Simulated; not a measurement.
A set of 12 reactions (carbene extrusion), with CCSD(T)/CBS values in kJ/mol:

```json
{"reaction": "`C[SiH](S)CF` → `[CH2]` (triplet) + `FC[SiH2]S`", "ΔE": "485.7"}
{"reaction": "`[CH3][In]([F])[F]` → `[CH2]` (triplet) + `[F][InH][F]`", "ΔE": "474.3"}
{"reaction": "`C#[C][Al]([CH3])[F]` → `C#[C][AlH][F]` + `[CH2]` (triplet)", "ΔE": "484.7"}
{"reaction": "`B[SiH2]C(O)F` → `[CH]F` + `B[SiH2]O`", "ΔE": "244.8"}
{"reaction": "`C[O][Zr]([OH])([OH])[SH]` → `[CH2]` (triplet) + `[OH][Zr]([OH])([OH])[SH]`", "ΔE": "389.9"}
{"reaction": "`C[C@H]1N[Si@H]1C` → `[CH2]` (triplet) + `CC1N[SiH2]1`", "ΔE": "484.7"}
{"reaction": "`C[SiH2][SiH]1[CH2][AlH]1` → `[SiH3][SiH]1[CH2][AlH]1` + `[CH2]` (triplet)", "ΔE": "474.9"}
{"reaction": "`CSC(F)(F)F` → `[CH2]` (triplet) + `FC(F)(F)S`", "ΔE": "438.9"}
{"reaction": "`CN1CCCC1=O` → `[CH2]` (triplet) + `O=C1CCCN1`", "ΔE": "425.7"}
{"reaction": "`FCC(F)CC(F)F` → `F[C]F` + `CC(F)CF`", "ΔE": "253.2"}
{"reaction": "`CO[Si@H](Cl)[Si@H](O)Cl` → `[CH2]` (triplet) + `O[Si@@H](Cl)[Si@@H](O)Cl`", "ΔE": "383.6"}
{"reaction": "`CB(F)OC(C)=O` → `CC(=O)OBF` + `[CH2]` (triplet)", "ΔE": "488.6"}
```

Gas-phase electronic energies from the program, PBE0-D4/def2-TZVP geometries. CCSD(T)/CBS is the MP2 limit (def2-TZVPP, def2-QZVPP) plus CCSD(T) − MP2 in def2-TZVPP, frozen cores. This one scheme is used for every species. Functionals use def2-TZVPP. B3LYP here is the variant with VWN-RPA as its local correlation; programs differ in this. Triplets are unrestricted, without spin–orbit coupling. def2 core potentials past Kr. For In, Zr outer-core shells are correlated without core-valence functions, which leaves a few kJ/mol of doubt a bond. Each species was taken in one conformer, which may not be the lowest.

Task: Give the mean, mean absolute and largest difference (level minus CCSD(T)/CBS, kJ/mol) for: PBE0-D4, B3LYP-D4, ωB97X-V, ωB97M-V, PBE, r2SCAN, B3LYP, MP2/def2-TZVPP, SCS-MP2/def2-TZVPP, CCSD/def2-TZVPP, CCSD(T)/def2-TZVPP, MP2/def2-QZVPP, SCS-MP2/def2-QZVPP, CCSD/CBS(def2). (Estimate.)

Result: Computed: 
```tsv
level	mean	mean absolute	largest
PBE0-D4	2.4	6.1	34.4
B3LYP-D4	-5.1	6.1	-11.3
ωB97X-V	9.9	9.9	15.7
ωB97M-V	2.2	3.8	-6.1
PBE	2.2	4.2	26.0
r2SCAN	-16.2	21.6	-28.4
B3LYP	-15.4	15.4	-20.1
MP2/def2-TZVPP	4.1	4.3	16.6
SCS-MP2/def2-TZVPP	1.3	2.0	6.5
CCSD/def2-TZVPP	-20.4	20.4	-26.2
CCSD(T)/def2-TZVPP	-10.4	10.4	-14.2
MP2/def2-QZVPP	10.0	10.0	17.9
SCS-MP2/def2-QZVPP	8.2	8.2	11.9
CCSD/CBS(def2)	-10.0	10.1	-12.5
```

The largest T1 diagnostic in the set is 0.018, for `[CH]F` (customary mark 0.02).

CCSD(T)/CBS is a level of theory with its own doubt, and the functionals carry their triple-zeta basis error, so these figures describe this set and don't rank the functionals.

Wall-clock times of runs on species here (3 to 16 atoms): PBE0-D4/def2-TZVPP single point (27 runs), 0.5 to 12 s each on 2 to 4 threads, plus one NVIDIA H100 GPU for 5 of the runs; B97M-V/def2-TZVPP single point (22 runs), 1.1 to 30 s each on 2 to 4 threads, plus one NVIDIA H100 GPU for 2 of the runs; MP2/def2-QZVPP single point (24 runs), 3.5 to 53 s each on 2 to 4 threads, plus one NVIDIA H100 GPU for 6 of the runs; PBE0-D4/def2-TZVP vibrational analysis (22 runs), 1.9 s to 3.9 min each on 2 to 4 threads, plus one NVIDIA H100 GPU for 3 of the runs. They ran on various AMD EPYC and Arm Neoverse processors (where recorded). Some hosts and some GPUs were shared, so the times are rough. The program was a development build.
